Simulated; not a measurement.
The cation of `C#[C][Zr]([OH])([C]#C)[C]#C` at the neutral geometry.

```yaml
crystal:
  periodic: [false, false, false]
  atoms:
    - {symbol: C, position_ang: [0.040002, 1.296324, 3.012560]}
    - {symbol: C, position_ang: [0.175268, 0.913259, 1.866353]}
    - {symbol: Zr, position_ang: [0.358326, 0.185357, -0.185161]}
    - {symbol: O, position_ang: [1.878781, 0.970455, -0.973905]}
    - {symbol: C, position_ang: [-1.405374, 0.748739, -1.344384]}
    - {symbol: C, position_ang: [-2.410326, 1.039289, -1.964423]}
    - {symbol: C, position_ang: [0.602844, -1.985336, -0.195063]}
    - {symbol: C, position_ang: [0.701400, -3.197342, -0.183431]}
    - {symbol: H, position_ang: [-0.081151, 1.630793, 4.018819]}
    - {symbol: H, position_ang: [2.648865, 1.366976, -1.372805]}
    - {symbol: H, position_ang: [-3.293970, 1.292732, -2.506667]}
    - {symbol: H, position_ang: [0.785336, -4.261256, -0.171884]}
basis:
  gaussian: {orbitals: def2-QZVPP}
total_charge: 1
magnetization: {spin_polarized: true, initial_magnetization: 1}
correlation: {method: mp2}
scf: {omitted_lower_state_checks: [cluster_reference]}
```

```sh
$ dft run in.yaml --threads 2 --pin off --events-out ev --progress --plain --max-ram 32768MiB --backend cuda --devices 0, --max-vram 18GiB
```

It prints (some lines left out):

```
Functional definition: HF
3655 factors; integrals over basis functions are off by at most 1.2e-3 eV
mean field evaluation 1: about -9530.8575 eV, gradient 5.1e1 eV
mean field evaluation 2: about -9530.8643 eV, gradient 5.1e1 eV
mean field evaluation 4: about -9541.2359 eV, gradient 6.1e0 eV
mean field evaluation 8: about -9541.5159 eV, gradient 5.8e-1 eV
mean field evaluation 16: about -9541.5674 eV, gradient 1.5e-1 eV
mean field evaluation 32: about -9542.1827 eV, gradient 6.4e-7 eV
mean field -9542.18265050 eV, -350.6687444822 hartree, gradient 5.7e-10 eV, S^2 0.764357; 17 other end points of the search recorded, 0 dependent functions left out
7 core orbitals not correlated: weight in the atoms' cores, before any rotation towards them, 1.000 or more for the frozen orbitals, at most 0.000 for the correlated occupied ones
reference -9542.18265050 eV, -350.6687444822 hartree; 23, 22 occupied and 570, 571 virtual orbitals, 3655 factors
second order -41.69472854 eV of doubles, -0.00000000 eV of singles
Total energy: -9583.87737904 eV, -352.2009974944 hartree
Checks for a lower state left out: cluster_reference
```

Run time 56 s (2 threads of an AMD EPYC 7R13 on a shared host and a share of an NVIDIA H100 80 GB); peak host memory 1.3 GiB.
